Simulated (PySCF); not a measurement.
**Bond energies at MP2/def2-TZVPP beside a composite method**

PySCF, lowest determinants of a PBE0 search. The composite is CCSD(T) extrapolated to the basis-set limit from two correlation-consistent sets, with core-valence (CV) and scalar-relativistic (SR) terms as its label shows; it has no spin–orbit coupling and nothing beyond (T).

```
species  state (unpaired electrons)  De MP2 (eV)  De composite (eV)              composite  dissociates to
    TeC      singlet (closed shell)         5.12               4.99     CCSD(T)/CBS(TQ)+CV          Te + C
   GaCl      singlet (closed shell)         4.95               4.84     CCSD(T)/CBS(DT)+CV         Ga + Cl
   AtCl      singlet (closed shell)         2.33               2.36     CCSD(T)/CBS(TQ)+CV         At + Cl
   HgBr               doublet (σ ↑)         0.57               0.72        CCSD(T)/CBS(DT)         Hg + Br
    BeI               doublet (σ ↑)         2.81               2.61     CCSD(T)/CBS(TQ)+CV          Be + I
    AsF              triplet (π ↑↑)         4.16               4.12        CCSD(T)/CBS(DT)          As + F
     BF      singlet (closed shell)         8.07               7.92  CCSD(T)/CBS(TQ)+CV+SR           B + F
     KH      singlet (closed shell)         1.46               1.84        CCSD(T)/CBS(TQ)           K + H
```

Question: Does MP2 bind more or less than the composite, by how much on average, and where is the difference largest?

Answer: MP2/def2-TZVPP binds about as much on average, method and basis taken together: the mean signed difference is +0.01 eV and the mean absolute one 0.15 eV; it is largest for KH (-0.38 eV).

The molecules are drawn from runs that passed checks on state, spin purity and fit, so the hardest cases are missing and the errors look smaller than over all diatomics.

Correlated steps freeze the inner cores (2 to 14 orbitals); shallow outer-core shells are correlated. UHF and ROHF references stand side by side, which adds small steps between rows. These are scalar-relativistic numbers at best; spin–orbit coupling would shift them, the dissociation energy most. Where the molecule has an RHF reference, its open-shell atoms are computed with UHF. The CCSD T1 diagnostic is raised in HgBr, TeC, a sign that a single reference may not be enough there. States were picked by a PBE0 search and need not be the measured ground states.
